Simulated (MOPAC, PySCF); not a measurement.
Precursor series Mo NH2-CH3. Isolated molecules, 0 K electronic values unless said otherwise. One relaxed conformer stands for each flexible species; it need not be the lowest.

Quantity: redistribution energy (mixed species minus the weighted end members), in kcal/mol. Semi-empirical values (MOPAC) are differences of heats of formation.

Level 1: TPSSh-D3(BJ)/def2-TZVP // BP86-D3(BJ)/def2-SVP (PySCF)
Level 2: M06-2X/6-31G* (LANL2DZ on Mo) // BP86-D3(BJ)/def2-SVP (PySCF)
Level 3: PBE/6-31G* (LANL2DZ on Mo) // BP86-D3(BJ)/def2-SVP (PySCF)
Level 4: PM7 // BP86-D3(BJ)/def2-SVP (MOPAC)

```json
[
 {"species": "2 of 6 NH2 replaced by CH3: [Mo(NH2)4(CH3)2]", "level 1": "-3.71", "level 2": "-5.39", "level 3": "-3.42", "level 4": "4.90"},
 {"species": "4 of 6 NH2 replaced by CH3: [Mo(NH2)2(CH3)4]", "level 1": "1.02", "level 2": "0.31", "level 3": "1.79", "level 4": "15.0"},
 {"species": "1 of 6 NH2 replaced by CH3: [Mo(NH2)5(CH3)]", "level 1": "-0.43", "level 2": "-1.06", "level 3": "-0.39", "level 4": "2.85"},
 {"species": "3 of 6 NH2 replaced by CH3: [Mo(NH2)3(CH3)3]", "level 1": "-3.04", "level 2": "-5.28", "level 3": "-2.63", "level 4": "10.5"}
]
```
